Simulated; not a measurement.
Pa II, 90 electrons, occupied as [Rn] 5f1.5 6d0.5 7s1.5 7p0.5 (fractional occupations, a model configuration).

All-electron calculation, Dirac Kohn-Sham, PBE, spin-unpolarised, spherical densities, point nucleus; open shells fill j = l - 1/2 first. Program: a radial shooting solver on a logarithmic mesh with Libxc functionals.

Energy parts (hartree):
total: -27301.7540
kinetic: 33310.0674
electron-nucleus: -70315.7385
Hartree: 10172.7042
exchange-correlation: -468.7871

Orbitals (lengths in bohr, moments of r in powers of bohr; r(max) is where P^2 peaks; r(90%) holds 90 % of the orbital's charge):
\begin{tabular}{lrrrrrr}
orbital & occ. & eigenvalue (hartree) & r(90%) & r(max) & <1/r> & <r> \\ \hline
1s1/2 & 2 & -4145.448 & 0.0256 & 0.008271 & 120.7 & 0.01386 \\
2s1/2 & 2 & -771.2253 & 0.0908 & 0.04933 & 30.41 & 0.05744 \\
2p1/2 & 2 & -743.2123 & 0.0788 & 0.03532 & 30.30 & 0.04660 \\
2p3/2 & 4 & -609.9015 & 0.0922 & 0.04413 & 22.50 & 0.05670 \\
3s1/2 & 2 & -194.1773 & 0.221 & 0.1392 & 11.07 & 0.1495 \\
3p1/2 & 2 & -181.4944 & 0.213 & 0.1290 & 10.96 & 0.1406 \\
3p3/2 & 4 & -150.8671 & 0.238 & 0.1465 & 8.902 & 0.1588 \\
3d3/2 & 4 & -130.7873 & 0.213 & 0.1128 & 8.805 & 0.1370 \\
3d5/2 & 6 & -124.5415 & 0.220 & 0.1174 & 8.386 & 0.1424 \\
4s1/2 & 2 & -49.36219 & 0.466 & 0.3101 & 4.739 & 0.3256 \\
4p1/2 & 2 & -43.67595 & 0.470 & 0.3062 & 4.624 & 0.3242 \\
4p3/2 & 4 & -35.73693 & 0.521 & 0.3404 & 3.916 & 0.3605 \\
4d3/2 & 4 & -26.68142 & 0.531 & 0.3284 & 3.735 & 0.3579 \\
4d5/2 & 6 & -25.21793 & 0.546 & 0.3383 & 3.588 & 0.3688 \\
4f5/2 & 6 & -13.33035 & 0.559 & 0.2888 & 3.315 & 0.3597 \\
4f7/2 & 8 & -12.95311 & 0.567 & 0.2931 & 3.260 & 0.3651 \\
5s1/2 & 2 & -11.13618 & 0.964 & 0.6472 & 2.091 & 0.6825 \\
5p1/2 & 2 & -8.95395 & 1.01 & 0.6672 & 1.977 & 0.7115 \\
5p3/2 & 4 & -7.10642 & 1.13 & 0.7389 & 1.717 & 0.7906 \\
5d3/2 & 4 & -3.92108 & 1.30 & 0.8023 & 1.493 & 0.8903 \\
5d5/2 & 6 & -3.64821 & 1.34 & 0.8260 & 1.439 & 0.9186 \\
6s1/2 & 2 & -2.00144 & 2.13 & 1.382 & 0.8856 & 1.502 \\
6p1/2 & 2 & -1.37050 & 2.40 & 1.509 & 0.7851 & 1.676 \\
6p3/2 & 4 & -1.05939 & 2.73 & 1.696 & 0.6796 & 1.898 \\
5f5/2 & 1.5 & -0.42643 & 2.40 & 1.093 & 0.8990 & 1.486 \\
5f7/2 & 0 & -0.39857 & 2.48 & 1.115 & 0.8761 & 1.527 \\
7s1/2 & 1.5 & -0.37660 & 5.28 & 3.323 & 0.3412 & 3.697 \\
6d3/2 & 0.5 & -0.36048 & 4.20 & 2.271 & 0.4591 & 2.782 \\
6d5/2 & 0 & -0.33693 & 4.39 & 2.366 & 0.4386 & 2.903 \\
7p1/2 & 0.5 & -0.25064 & 6.41 & 3.955 & 0.2808 & 4.453 \\
7p3/2 & 0 & -0.21280 & 7.15 & 4.437 & 0.2499 & 4.980 \\
\end{tabular}

The highest occupied level is 7p1/2 at -6.820 eV. The configuration is held as typed, so some empty levels lie below it. The density falls to 0.001 e/bohr^3 at r = 5.13 bohr.

Time and hardware: the run behind this took 0.33 s of wall time on one thread (processor not recorded).
